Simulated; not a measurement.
Mulliken charges of C$_{2}$H$_{5}$GeN, SMILES `[GeH3][N]1C=C1` from PBE/def2-TZVPP (PBE0-D4/def2-TZVP geometry).

```tsv
atom	x (Å)	y (Å)	z (Å)	charge (e)
Ge1	-0.362	1.096	-0.730	0.218
N2	-0.155	-0.752	-0.439	-0.331
C3	0.967	-1.164	0.473	-0.089
C4	-0.190	-1.212	0.992	-0.089
H5	0.436	1.462	-1.993	-0.022
H6	0.149	1.914	0.482	-0.052
H7	-1.859	1.367	-0.960	-0.022
H8	2.028	-1.317	0.417	0.194
H9	-0.925	-1.439	1.742	0.194
```

Question: By hand: the dipole of these point charges (1 e Å = 4.8032 D).

Answer: Σ q r = (0.141, 0.003, 0.315) e Å, of length 0.345 e Å = 1.66 D.

Question: How does the dipole of the full density compare? (Estimate.)

Answer: Computed: (0.140, -0.053, 0.308) e Å, 1.64 D; the point charges give 1.01 times that, at 9° from its direction.

Point charges leave out the atoms' own dipoles, such as those of lone pairs, and Mulliken's split depends on the basis, so the close match here is no proof of good charges.

Wall-clock times of runs on this molecule (9 atoms): PBE0-D4/def2-TZVPP single point, 3.1 s; PBE0-D4/def2-TZVP relaxation, 22 s; PBE0-D4/def2-TZVP vibrational analysis, 2.4 min. They ran on 2 threads of Arm Neoverse V2. The hosts were shared with other jobs. The program was a development build.
